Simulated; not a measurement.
Series: tetraaryl and tetraalkyl spin qubits. All species are isolated molecules in the gas phase. Each species was relaxed from one start; no search for lower structures was made at this level.

Quantity: triplet minus broken-symmetry singlet energy (relaxed triplet; unrestricted singlet at the geometry of the restricted one, not spin-projected), in eV.

Level 1: B3LYP-D3(BJ)/def2-SVP // PBE-D3(BJ)/def2-SVP
Level 2: PBE-D3(BJ)/def2-SVP
Level 3: PBE0-D3(BJ)/def2-SVP // PBE-D3(BJ)/def2-SVP
Level 4: r2SCAN-D4/def2-SVP // PBE-D3(BJ)/def2-SVP

```tsv
species	level 1	level 2	level 3	level 4
Cr(CH3)4, multiplicity 3	-1.21	-1.08	-1.25	-1.32
```
